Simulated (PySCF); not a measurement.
CsF (SMILES [F][Cs]), singlet, at a GFN2-xTB geometry (such geometries of metal compounds can be far from the true shape) (core potentials on Cs).

Input for PySCF:
```python
from pyscf import gto, scf, dft

mol = gto.M(
    atom='''
Cs   -0.00000000   -0.00000000   -0.32413647
F     0.00000000    0.00000000    1.98083399
''',
    basis='def2-sv(p)',
    ecp={'Cs': 'def2-sv(p)'},
    verbose=4,
)

mf = dft.RKS(mol)
mf.xc = 'camb3lyp'
mf.kernel()
```

**Question.** Give the Mulliken (on the basis functions themselves) charges in atom order at the level PySCF with CAMB3LYP/def2-SV(P).

**Answer.** Cs1 0.58, F2 -0.58

**Question.** Estimate the dipole moment that CAMB3LYP/def2-SV(P) returns for this input.

**Answer.** 7.26 D

**Question.** What is the computed total energy (CAMB3LYP/def2-SV(P))?

**Answer.** -119.9009 Eh
